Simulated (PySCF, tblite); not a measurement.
Isomers of C3H9FSSi. Computed with GFN2-xTB (tblite): harmonic, unscaled wavenumbers at the GFN2-xTB geometry, gas phase. This tight-binding method is rough: wavenumbers can miss measured ones by several per cent, in bad cases by 10 to 20. Modes of hydrogen on silicon and sulfur can be 10 to 20 % off. One conformer each.

Electronic energies: PBE0/pcSseg-1 single points on the GFN2-xTB geometries (PySCF, gas phase).

```csv
SMILES,"electronic energy, lowest = 0 (kJ/mol)"
FCCCS[SiH3],237.0
CC(C)[Si@@H](F)S,0.0
FC[SiH2]CCS,293.3
```

**Question.** How do GFN2-xTB zero-point energies change the relative energies?

**Answer.** 
```csv
SMILES,ZPE (kJ/mol),of it from modes above 1550 cm⁻¹,electronic (kJ/mol),"with ZPE, lowest = 0 (kJ/mol)",lowest mode (cm⁻¹),rings
CC(C)[Si@@H](F)S,297.2,154.9,0.0,0.0,39,0
FCCCS[SiH3],291.1,148.6,237.0,230.9,39,0
FC[SiH2]CCS,285.5,148.4,293.3,281.5,46,0
```

The zero-point energies span 11.7 kJ/mol, from `FC[SiH2]CCS` to `CC(C)[Si@@H](F)S`. The order is unchanged.

**Question.** And how do the electronic energies of GFN2-xTB itself compare?

**Answer.** `CC(C)[Si@@H](F)S` 0.0; `FCCCS[SiH3]` 151.6; `FC[SiH2]CCS` 279.6 kJ/mol, lowest = 0. Against the energies above, taken from the same isomer `CC(C)[Si@@H](F)S`, the largest difference is 85.4 kJ/mol.

**Question.** What do entropy and thermal enthalpy add at 298.15 K and 1 bar (rigid rotor, harmonic oscillator, one conformer each)?

**Answer.** 
```
          SMILES  point group  symmetry number  S (J/(mol K))  H − H(0) (kJ/mol)  ZPE + H − H(0) − TS (kJ/mol)
CC(C)[Si@@H](F)S           C1                1          400.8              27.51                         205.2
     FCCCS[SiH3]           C1                1          400.3              26.23                         198.0
     FC[SiH2]CCS           C1                1          404.9              27.13                         191.9
```

Wall-clock times with 15 atoms in the input: PBE0/pcSseg-1 NMR shielding in PySCF (3 runs), 28 to 35 s each. They ran on one thread of Arm Neoverse N1 or Arm Neoverse V1. Each time covers all that its run computed. The hosts were shared with other jobs, which can slow a run.
